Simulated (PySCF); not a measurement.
Isomers of C6H8N2. Level of theory: TDDFT B3LYP/def2-SVPD, vertical, gas phase, core orbitals frozen in the response (PySCF 2.14.0, density-fitted response routines). Geometries: GFN2-xTB; one conformer of each isolated species. Triplets are in the Tamm–Dancoff approximation.

A. `CC1=NN=C(C)C=C1`
B. `N#CCCCCC#N`
C. `C=CCc1ccn[nH]1`
D. `C=C1[C@@H](C#N)[C@H]1CN`

Lowest singlet levels (six at most, fewer where fewer were computed) with oscillator strengths:

1. 3.36 eV (f 0.003); 3.96 eV (f 0.000); 5.38 eV (f 0.033); 5.74 eV (f 0.000); 5.79 eV (f 0.000); 6.20 eV (f 0.012); T1 2.69 eV
2. 5.25 eV (f 0.022); 6.13 eV (f 0.040); 6.28 eV (f 0.009); 6.64 eV (f 0.075); 6.68 eV (f 0.011); 6.76 eV (f 0.022); T1 4.46 eV
3. 7.80 eV (f 0.000); 7.82 eV (f 0.000); 8.03 eV (f 0.000); 8.07 eV (f 0.024); 8.09 eV (f 0.000); 8.10 eV (f 0.002); T1 6.54 eV
4. 5.65 eV (f 0.059); 6.19 eV (f 0.000); 6.30 eV (f 0.040); 6.52 eV (f 0.020); 6.64 eV (f 0.136); 6.69 eV (f 0.036); T1 4.55 eV

Question: Which spectrum belongs to which structure?

Answer: 1 = A, 2 = D, 3 = B, 4 = C.
- A: S1 at 3.36 eV, HOMO→LUMO (100%); Löwdin shares by element: HOMO nitrogen 77%, carbon 15% or more; LUMO carbon 42% or more, nitrogen 37% (atoms not listed hold the other 21%); HOMO -6.13 and LUMO -1.48 eV; point group C2v, 3 of its 6 listed states under f = 0.0005.
- B: S1 at 7.80 eV, HOMO→LUMO (37%), HOMO-1→LUMO+2 (10%), HOMO→LUMO+5 (9%); Löwdin shares by element: HOMO nitrogen 38%, carbon 27% or more (atoms not listed hold the other 34%); LUMO carbon 38% or more (atoms not listed hold the other 62%); HOMO -9.32 and LUMO -0.26 eV; point group Ci, 4 of its 6 listed states under f = 0.0005.
- C: S1 at 5.65 eV, HOMO→LUMO (95%); Löwdin shares by element: HOMO carbon 52% or more, nitrogen 28% or more (atoms not listed hold the other 21%); LUMO carbon 68% or more, hydrogen 6% or more (atoms not listed hold the other 26%); HOMO -6.73 and LUMO -0.34 eV.
- D: S1 at 5.25 eV, HOMO→LUMO (97%); Löwdin shares by element: HOMO nitrogen 60% or more, carbon 17% or more, hydrogen 6% or more (atoms not listed hold the other 18%); LUMO carbon 66% or more (atoms not listed hold the other 34%); HOMO -7.03 and LUMO -0.97 eV.

Time and hardware: 4 timed runs behind this (TDDFT B3LYP/def2-SVPD; inputs of 16 atoms) took 38 to 44 s of wall time each, on one thread of Arm Neoverse V1 or Arm Neoverse V2 (where recorded). Some hosts were shared, so the times are rough.
